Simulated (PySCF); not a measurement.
**Vibration and rotation of PaCl**

PBE0 constants of PaCl, triplet, about 2.1 electrons in the 5f shell (Mulliken), real f orbitals that mix terms (Pa ANO-RCC-VDZP, Cl ANO-RCC-VDZP; spin-free X2C with a Gaussian nucleus (PySCF 2.14); masses 231.0359 and 34.9689 u):

* ωe: 331.2 cm⁻¹
* ωexe: 0.896 cm⁻¹
* Be: 0.087524 cm⁻¹
* αe: 0.000322 cm⁻¹
* D (centrifugal): 2.44e-08 cm⁻¹
* De to Pa (5f2 6d1 7s2) + Cl: 5.36 eV

Give the vibrational terms G(v) and spacings up to v = 6.

G(v) = ωe(v+½) − ωexe(v+½)².

| v | G(v) (cm⁻¹) | G(v) − G(v−1) | Bv (cm⁻¹) |
| --- | --- | --- | --- |
| 0 | 165.4 |  | 0.08736 |
| 1 | 494.8 | 329.4 | 0.08704 |
| 2 | 822.4 | 327.6 | 0.08672 |
| 3 | 1148.2 | 325.8 | 0.08640 |
| 4 | 1472.3 | 324.0 | 0.08607 |
| 5 | 1794.5 | 322.2 | 0.08575 |
| 6 | 2114.9 | 320.4 | 0.08543 |

How well does the Morse estimate ωe²/(4ωexe) reproduce De, and what is D0?

It gives 3.79 eV, 71 % of the computed De. D0 = De − G(0) = 5.36 − 0.02 = 5.34 eV.

Spin–orbit coupling is left out, which matters for elements this heavy, above all for dissociation energies. With d or f electrons several states lie close, and the lowest PBE0 determinant need not be the measured ground state.
